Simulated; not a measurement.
Reactions of C3H6O2Si (`C=COC(=O)[SiH3]`).

Calculated with an electronic-structure code (gas phase, PBE0-D4/def2-TZVP geometries, no zero-point term in ΔE). CCSD(T)/CBS is the MP2 limit (def2-TZVPP, def2-QZVPP) plus CCSD(T) − MP2 in def2-TZVPP, frozen cores. DFT in def2-TZVPP. B3LYP here is the variant with VWN-RPA as its local correlation; programs differ in this. Scalar relativity is left out up to krypton. One conformer a species, not always the lowest.

| reaction | CCSD(T)/CBS(def2) (kJ/mol) |
| --- | --- |
| `C=COC(=O)[SiH3]` + `N[SiH2][SiH2]F` → `N[SiH2][SiH](F)[SiH3]` + `C=COC=O` | -2 |
| `C=COC(=O)[SiH3]` + `CO[SiH](O)Cl` → `CO[SiH](Cl)O[SiH3]` + `C=COC=O` | ? |
| `C=COC(=O)[SiH3]` + `N=C(O)F` → `O/C(F)=N/[SiH3]` + `C=COC=O` | -52 |
| `C=COC(=O)[SiH3]` + `[BH2][AlH][OH]` → `[BH2][AlH][O][SiH3]` + `C=COC=O` | -111 |
| `C=COC(=O)[SiH3]` + `O[CH2][ZnH]` → `[SiH3]O[CH2][ZnH]` + `C=COC=O` | ? |
| `C=COC(=O)[SiH3]` + `FBO[SiH3]` → `FBO[SiH2][SiH3]` + `C=COC=O` | 0 |

Q: Fill in the missing values. (Best estimate.)

A: The calculation gave: `C=COC(=O)[SiH3]` + `CO[SiH](O)Cl` → `CO[SiH](Cl)O[SiH3]` + `C=COC=O`: -107.6 kJ/mol; `C=COC(=O)[SiH3]` + `O[CH2][ZnH]` → `[SiH3]O[CH2][ZnH]` + `C=COC=O`: -99.6 kJ/mol.

Largest T1 diagnostic: 0.016, for `C=COC(=O)[SiH3]`.

Wall-clock times of runs on species here (6 to 13 atoms): PBE0-D4/def2-TZVPP single point (14 runs), 1.2 to 11 s each on 2 to 4 threads, plus one NVIDIA H100 GPU for one of the runs; PBE0-D4/def2-TZVP vibrational analysis (9 runs), 36 s to 2.7 min each on 2 to 4 threads. They ran on various AMD EPYC and Arm Neoverse processors (where recorded). Some hosts and some GPUs were shared, and the program was a development build.
